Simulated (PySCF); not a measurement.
A series of related molecules.

All values: PBE0/pcSseg-1 (PySCF) at GFN2-xTB geometries, gas phase, one conformer each.

Question: Rank by LUMO energy, lowest first.
A. `CN(C=O)[C@@H]1C=CC[SiH2]1`
B. `CN[C@H]1[SiH2]C=CC[SiH2]1`
C. `CN[Si@@H]1C=CC[SiH2]1`
D. `C=C[C@@H]1C=C[C@H](NC)[SiH2]1`

Answer: C (-0.36 eV), B (-0.20 eV), D (-0.05 eV), A (0.21 eV).

Question: Rank by the highest IAO charge on any atom, lowest value first.
A. `C1=C[C@H](NC)[SiH2]CS1`
B. `C=C[C@@H]1C=C[C@H](NC)[SiH2]1`
C. `CN[C@H]1C=C[SiH2][SiH2]1`
D. `CN(C=O)[C@@H]1C=CC[SiH2]1`
E. `C1[C@H]([SiH2][C@@H](C=1)C#N)NC`

Answer: C (+0.437 e), A (+0.708 e), D (+0.729 e), B (+0.745 e), E (+0.763 e).

Question: Rank by the lowest Hirshfeld charge on any atom, lowest value first.
A. `CN[C@H]1C=CSC[SiH2]1`
B. `CN(C=O)[C@@H]1C=CC[SiH2]1`
C. `CN[Si@@H]1C=CC[SiH2]1`

Answer: B (-0.294 e), C (-0.247 e), A (-0.166 e).

All values together:

```
                        SMILES    formula  μ (D)  HOMO (eV)  LUMO (eV)  lowest IAO charge (e)  highest IAO charge (e)  lowest Hirshfeld charge (e)  highest Hirshfeld charge (e)
     CN[C@H]1[SiH2]C=CC[SiH2]1  C5H13NSi2   0.53      -6.03      -0.20             -0.560 (C)             +0.765 (Si)                   -0.168 (N)                   +0.333 (Si)
         CN[Si@@H]1C=CC[SiH2]1  C4H11NSi2   0.83      -6.34      -0.36             -0.662 (N)             +0.740 (Si)                   -0.247 (N)                   +0.293 (Si)
     CN(C=O)[C@@H]1C=CC[SiH2]1  C6H11NOSi   4.28      -6.72       0.21             -0.552 (C)             +0.729 (Si)                   -0.294 (O)                   +0.349 (Si)
      CN[C@H]1C=C[SiH2][SiH2]1  C4H11NSi2   1.29      -6.20      -0.28             -0.429 (C)             +0.437 (Si)                   -0.162 (N)                   +0.238 (Si)
 C=C[C@@H]1C=C[C@H](NC)[SiH2]1   C7H13NSi   1.34      -6.25      -0.05             -0.409 (N)             +0.745 (Si)                   -0.170 (N)                   +0.340 (Si)
CN[C@@H]1C=C[C@@H](C#N)[SiH2]1  C6H10N2Si   4.82      -6.68      -0.27             -0.425 (C)             +0.763 (Si)                   -0.246 (N)                   +0.369 (Si)
          CN[C@H]1C=CSC[SiH2]1  C5H11NSSi   1.96      -5.82       0.21             -0.632 (C)             +0.708 (Si)                 -0.166 (N/C)                   +0.317 (Si)
```

Conformers: `[CH3:1][NH:2][C@H:3]1[SiH2:4][CH:5]=[CH:6][CH2:7][SiH2:8]1` with C1–N2–C3–Si4 64°, N2–C3–Si4–C5 147°, C3–Si4–C5–C6 5°, C5–C6–C7–Si8 -38°, C6–C7–Si8–C3 59°; `[CH3:1][NH:2][Si@@H:3]1[CH:4]=[CH:5][CH2:6][SiH2:7]1` with C1–N2–Si3–C4 55°; `[CH3:1][N:2]([CH:3]=[O:4])[C@@H:5]1[CH:6]=[CH:7][CH2:8][SiH2:9]1` with C1–N2–C3–O4 178°, C1–N2–C5–C6 49°; `[CH3:1][NH:2][C@H:3]1[CH:4]=[CH:5][SiH2:6][SiH2:7]1` with C1–N2–C3–C4 75°; `[CH2:1]=[CH:2][C@@H:3]1[CH:4]=[CH:5][C@H:6]([NH:7][CH3:8])[SiH2:9]1` with C1–C2–C3–C4 -134°, C5–C6–N7–C8 165°; `[CH3:1][NH:2][C@@H:3]1[CH:4]=[CH:5][C@@H:6]([C:7]#[N:8])[SiH2:9]1` with C1–N2–C3–C4 53°; `[CH3:1][NH:2][C@H:3]1[CH:4]=[CH:5][S:6][CH2:7][SiH2:8]1` with C1–N2–C3–C4 -73°, N2–C3–C4–C5 160°, C4–C5–S6–C7 5°, C5–S6–C7–Si8 -38°, S6–C7–Si8–C3 61°.

Time and hardware: 7 timed runs behind this (PBE0/pcSseg-1 NMR shielding; inputs of 18 to 22 atoms) took 32 s to 2.1 min of wall time each (median 53 s), on one thread of various Arm Neoverse and Intel Xeon processors. The hosts were shared, so the times are rough.
